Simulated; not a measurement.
Values are calculated unless marked as measured or tabulated.
Orbital eigenvalues (eV) of the polonium ion Po3+, [Hg] 6p1, at several levels of relativity; Dirac values are averaged over j with weights 2j + 1. Spin-unpolarised spherical Kohn-Sham, PBEsol, point nucleus unless stated (finite: rms radius 5.5628 fm), a radial shooting solver on a logarithmic mesh with Libxc functionals. A level marked "c x" has the speed of light scaled by that factor and shares open shells by 2j + 1; other Dirac levels either fill j = l - 1/2 first or share by 2j + 1.

[
 {"shell": "3d", "non-rel.": "-2729.3", "scalar-rel., finite nucleus": "-2713.4", "Dirac, 2j+1 shares": "-2705.4", "Dirac, low j first": "-2704.9", "change of magnitude, last against first (%)": "-0.90"},
 {"shell": "4s", "non-rel.": "-802.71", "scalar-rel., finite nucleus": "-978.23", "Dirac, 2j+1 shares": "-976.01", "Dirac, low j first": "-975.45", "change of magnitude, last against first (%)": "+21.52"},
 {"shell": "4p", "non-rel.": "-695.12", "scalar-rel., finite nucleus": "-748.18", "Dirac, 2j+1 shares": "-756.14", "Dirac, low j first": "-755.58", "change of magnitude, last against first (%)": "+8.70"},
 {"shell": "4d", "non-rel.": "-495.93", "scalar-rel., finite nucleus": "-488.09", "Dirac, 2j+1 shares": "-486.66", "Dirac, low j first": "-486.10", "change of magnitude, last against first (%)": "-1.98"},
 {"shell": "4f", "non-rel.": "-224.44", "scalar-rel., finite nucleus": "-202.50", "Dirac, 2j+1 shares": "-201.76", "Dirac, low j first": "-201.21", "change of magnitude, last against first (%)": "-10.35"},
 {"shell": "5s", "non-rel.": "-165.22", "scalar-rel., finite nucleus": "-200.93", "Dirac, 2j+1 shares": "-200.52", "Dirac, low j first": "-199.97", "change of magnitude, last against first (%)": "+21.03"},
 {"shell": "5p", "non-rel.": "-127.82", "scalar-rel., finite nucleus": "-135.30", "Dirac, 2j+1 shares": "-137.05", "Dirac, low j first": "-136.50", "change of magnitude, last against first (%)": "+6.80"},
 {"shell": "5d", "non-rel.": "-65.854", "scalar-rel., finite nucleus": "-62.118", "Dirac, 2j+1 shares": "-62.008", "Dirac, low j first": "-61.493", "change of magnitude, last against first (%)": "-6.62"},
 {"shell": "6s", "non-rel.": "-38.615", "scalar-rel., finite nucleus": "-43.728", "Dirac, 2j+1 shares": "-43.684", "Dirac, low j first": "-43.322", "change of magnitude, last against first (%)": "+12.19"},
 {"shell": "6p", "non-rel.": "-29.587", "scalar-rel., finite nucleus": "-30.035", "Dirac, 2j+1 shares": "-30.278", "Dirac, low j first": "-29.974", "change of magnitude, last against first (%)": "+1.31"},
 {"shell": "7s (empty)", "non-rel.": "-15.366", "scalar-rel., finite nucleus": "-16.589", "Dirac, 2j+1 shares": "-16.578", "Dirac, low j first": "-16.401", "change of magnitude, last against first (%)": "+6.74"},
 {"shell": "5f (empty)", "non-rel.": "-13.181", "scalar-rel., finite nucleus": "-11.973", "Dirac, 2j+1 shares": "-11.977", "Dirac, low j first": "-11.732", "change of magnitude, last against first (%)": "-10.99"}
]

Time and hardware: 4 timed runs behind this needed 0.15 to 0.22 s of wall time each, on one thread (processor not recorded).
